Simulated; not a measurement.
The gradient vanishes at this geometry of B2Cl4 (point group D2h).

```xyz
6

B      0.0000     0.0000    -1.2621
B      0.0000     0.0000     1.2621
Cl     0.0000     0.0000    -2.9938
Cl     0.0000     0.0000     2.9938
Cl     1.3130     0.0000     0.0000
Cl    -1.3130     0.0000     0.0000
```
Charge 0, spin multiplicity 1.

Task: Minimum or saddle, according to B3LYP (VWN5)-D3(BJ)/def2-TZVP, restricted?

Result: Saddle of order 2, 458i, 176i cm⁻¹. Modes (cm⁻¹): 458i, 176i, 136, 198, 227, 306, 380, 484, 604, 628, 1000, 1078. The lowest imaginary mode moves mainly B1, B2. Stepping along it and relaxing lowers the energy by 27.7 kcal/mol: the network is kept, and the end is three-dimensional, 6 bonds (2 B with 3 neighbours, 2 Cl with 1 neighbour, 2 Cl with 2 neighbours) (that point against this one: B–Cl 1.76/1.90 against 1.73/1.82 Å; sorted bond angles differing by up to 17°; B–Cl–B–Cl torsions 0/121° against 0/180°), and the point group is then C2h (first-order saddle, 332i cm⁻¹). Further pushes lead 52.4 kcal/mol lower still, to a very flat minimum (lowest mode 9 cm⁻¹; its symmetry is not resolved) (complex of BCl3 + BCl (closest contact B···B 3.1 Å); Cs). The finite-difference Hessian keeps the D3 coordination weights fixed. Another start of this set ends 63.6 kcal/mol lower than the final point (ClB(Cl)B(Cl)Cl; D2d). At the end point: Distances between the pieces and their soft modes are only loosely converged.
